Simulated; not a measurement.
The berkelium ion Bk5+ is in [Rn] 5f6. Method: scalar-relativistic Kohn-Sham, BLYP, spin-polarised, spherical densities, finite nucleus; Fermi nuclear charge, rms radius of each element as measured or else 0.836 A^(1/3) + 0.57 fm; computed with a radial shooting solver on a logarithmic mesh with Libxc functionals. Open shells are filled with parallel spins first. One electron is removed from 6s, 6p, 5d, 5f in turn, with full relaxation. Which removal costs least, and what does each cost?

Answer. 5f 74.930 eV; 6p 84.151 eV; 6s 118.87 eV; 5d 193.73 eV. The 5f electron leaves first.

Run times: 5 timed runs behind this took 0.34 to 0.36 s of wall time each (median 0.35 s), on one thread (processor not recorded).
